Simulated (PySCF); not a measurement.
[Tl(OCH3)4]− at several levels of theory

Computed with PySCF 2.14.0 (density fitting, no spin-orbit coupling) at the geometry relaxed with PBE0:

```xyz
21
[Tl(OCH3)4]− (singlet; a saddle point, relaxed within its symmetry)
Tl    0.0000    0.0000    0.0010
O     1.1952    1.1952    1.1949
C     1.9740    1.9740    1.9732
H     2.6512    2.6512    1.3938
H     1.3950    2.6515    2.6505
H     2.6515    1.3950    2.6505
O    -1.1952   -1.1952    1.1949
C    -1.9740   -1.9740    1.9732
H    -2.6512   -2.6512    1.3938
H    -1.3950   -2.6515    2.6505
H    -2.6515   -1.3950    2.6505
O     1.1942   -1.1942   -1.1946
C     1.9728   -1.9728   -1.9734
H     1.8121   -1.8121   -3.0695
H     3.0690   -1.8123   -1.8130
H     1.8123   -3.0690   -1.8130
O    -1.1942    1.1942   -1.1946
C    -1.9728    1.9728   -1.9734
H    -1.8121    1.8121   -3.0695
H    -3.0690    1.8123   -1.8130
H    -1.8123    3.0690   -1.8130
```

```
level                                                       basis    state  HOMO (eV)  gap (eV)  charge on Tl1 (e)  dipole about the centre of mass (D)  largest force component (eV/Å)
 PBE0  Tl def2-SVP with ECP60, O def2-SVP, C def2-SVP, H def2-SVP  singlet      -2.58      4.62               1.13                                 0.01                            0.02
```

Charges are Mulliken's, which hang on the basis. The relaxation used the grid (50, 194), these runs (75, 302) or, all-electron (x2c bases, spin-free X2C Hamiltonian), (99, 590).

Q: A further run in the first row's basis gives HOMO (eV) -2.30, gap (eV) 4.10, charge on Tl1 (e) 1.04, dipole about the centre of mass (D) 0.01, largest force component (eV/Å) 0.12. Which level was it?
A. BP86
B. B3LYP

A: B. The others give HOMO -1.12 eV (BP86).

In the first row's basis the gap widens with exact exchange: 2.0 eV for BP86 (none); 4.1 to 4.6 eV for B3LYP, PBE0 (a fixed share).

Time and hardware: 3 timed runs behind this (inputs of 21 atoms) took 16 to 18 s of wall time each, on 4 threads of Arm Neoverse V1. The hosts were shared with other jobs.
